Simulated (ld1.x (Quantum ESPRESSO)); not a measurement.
**curium (Cm) ultrasoft: all-electron and pseudo phase curves**

Cm (Z = 96), ultrasoft, made with ld1.x (Quantum ESPRESSO) 7.5 (PW91, scalar-relativistic). Core [Xe] 4f14 5d10, reference 5f7 6s2 6p6 6d1 7s2 7p0. Waves: 6s (bound): rcut 1.70, rcutus 1.75 bohr; 7s (bound): rcut 1.70, rcutus 1.75 bohr; 6p (bound): rcut 2.20, rcutus 2.95 bohr; 7p (bound, empty): rcut 2.20, rcutus 2.95 bohr; 6d (bound): rcut 3.25, rcutus 4.30 bohr; 6d channel at 2.2 Ry: rcut 3.25, rcutus 4.30 bohr; 5f (bound): rcut 1.40, rcutus 1.50 bohr; 5f channel at 0.15 Ry: rcut 1.40, rcutus 1.50 bohr. Local part: all-electron potential smoothed inside 2.10 bohr (lloc = -1). Core correction: none. Augmentation charge: PSQ, radius 1.05 bohr.

The phase is arctan(r·u′/u) with u = r·R(r), unwrapped; energies in Ry, scanned from -6 to 5 Ry. A pole is an energy at which the radial function vanishes at the test radius. The pseudo phase is shifted by a multiple of π to meet the all-electron one at the reference energy, and phase errors are pseudo minus all-electron; the curves can meet again beyond the range given. Levels narrower than the energy grid can be missing from the lists of poles.

```tsv
channel	radius (bohr)	reference energy (Ry)	poles, all-electron	poles, pseudo	unbroken range about the reference energy with phases within 0.05 rad	phase error 1 Ry above the reference energy (rad)
s	4.67	-0.34	-0.01, 2.56	-0.01, 2.54	below 3.9	-0.001
p	4.67	-0.08	0.70, 3.58	0.68, 3.10	below 1.3	-0.012
d	4.67	-0.15	-0.01, 1.90	-0.01, 1.90, 4.55	below 0.6	-0.078
f	4.67	-0.50	-0.50, 1.41, 3.83	-0.50, 1.41, 3.83	the whole range	+0.000
```

The ghost test of this file was not conclusive. Its overlap operator is not positive definite in a basis up to 400 Ry (lowest eigenvalue p -0.22), so the file is unfit for use: the generalised eigenproblem breaks down once the basis is large enough, and its test numbers describe a broken file.

Phases in the d channel:

```tsv
E (Ry)	all-electron	pseudo
-6.00	1.483	1.483
-5.74	1.481	1.481
-5.48	1.479	1.479
-5.22	1.477	1.477
-4.96	1.474	1.474
-4.70	1.471	1.471
-4.44	1.468	1.468
-4.18	1.465	1.465
-3.92	1.462	1.462
-3.66	1.458	1.458
-3.40	1.454	1.454
-3.14	1.449	1.449
-2.88	1.443	1.443
-2.62	1.437	1.437
-2.36	1.429	1.429
-2.10	1.421	1.420
-1.84	1.410	1.409
-1.58	1.396	1.396
-1.32	1.378	1.378
-1.06	1.353	1.352
-0.80	1.312	1.311
-0.54	1.227	1.225
-0.28	0.767	0.763
-0.02	-1.559	-1.560
0.24	-1.802	-1.806
0.50	-2.050	-2.068
0.76	-2.991	-3.084
1.02	-4.240	-4.265
1.28	-4.522	-4.528
1.54	-4.630	-4.632
1.80	-4.693	-4.693
2.06	-4.740	-4.740
2.32	-4.785	-4.785
2.58	-4.838	-4.840
2.84	-4.923	-4.934
3.10	-5.130	-5.209
3.36	-6.213	-6.874
3.62	-7.429	-7.583
3.88	-7.652	-7.726
4.14	-7.735	-7.791
4.40	-7.782	-7.833
4.66	-7.813	-7.868
4.92	-7.837	-7.905
```

Time and hardware: the run behind this took 5.6 s of wall time on one thread (processor not recorded).
